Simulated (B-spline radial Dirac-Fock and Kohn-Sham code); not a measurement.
Calculated with a radial atomic solver, using Dirac-Fock ΔSCF + Breit + QED. The model has no electron correlation.

Q: Identify the element and charge state from the binding energies below (tabulated ground configuration; the least bound level is included).

```csv
level,binding energy (eV)
2p1/2,3364.3
3s,840.2
3p1/2,733.9
3d3/2,521.4
3d5/2,516.6
4s,271.6
4p,230.8
```

A: Rh¹⁰⁺: Z = 45 with 35 electrons, [Ar] 3d10 4s2 4p5.

Q: Identify the element and charge state from the binding energies below (tabulated ground configuration; the least bound level is included).

```
level  binding energy (eV)
   1s             108456.9
   2s              26710.7
   2p              24421.5
```

A: Rn⁸⁰⁺: Z = 86 with 6 electrons, [He] 2s2 2p2. The hydrogen-like estimate √(E/Ry) = 89.3 for the K level lies 3.3 above Z (screening lowers it, relativity raises it); the outermost level, at 24421.5 eV, points to the charge.

Q: Identify the element and charge state from the binding energies below (tabulated ground configuration; the least bound level is included).

| level | binding energy (eV) |
| --- | --- |
| 2s | 5921.5 |
| 2p3/2 | 5286.5 |
| 3s | 1758.5 |
| 3p1/2 | 1617.6 |
| 3p3/2 | 1558.7 |
| 3d5/2 | 1306.9 |
| 4s | 762.3 |

A: I²³⁺: Z = 53 with 30 electrons, [Ar] 3d10 4s2.

Q: An atom or ion in its tabulated ground configuration has these computed binding energies (the last is its least bound level). Which is it?

```
level  binding energy (eV)
   1s             103349.0
   2s              25610.4
   2p              23593.1
```

A: Po⁷⁹⁺: Z = 84 with 5 electrons, [He] 2s2 2p1. The hydrogen-like estimate √(E/Ry) = 87.2 for the K level lies 3.2 above Z (screening lowers it, relativity raises it); the outermost level, at 23593.1 eV, points to the charge.

Q: An atom or ion in its tabulated ground configuration has these computed binding energies (the last is its least bound level). Which is it?

```tsv
level	binding energy (eV)
1s	93327.4
2p3/2	14042.2
3p3/2	3527.6
4d5/2	698.0
4f5/2	407.6
5p1/2	340.7
5d	232.0
```

A: Po¹²⁺: Z = 84 with 72 electrons, [Xe] 4f14 5d4. The hydrogen-like estimate √(E/Ry) = 82.8 for the K level lies 1.2 below Z (screening lowers it, relativity raises it); the outermost level, at 232.0 eV, points to the charge.
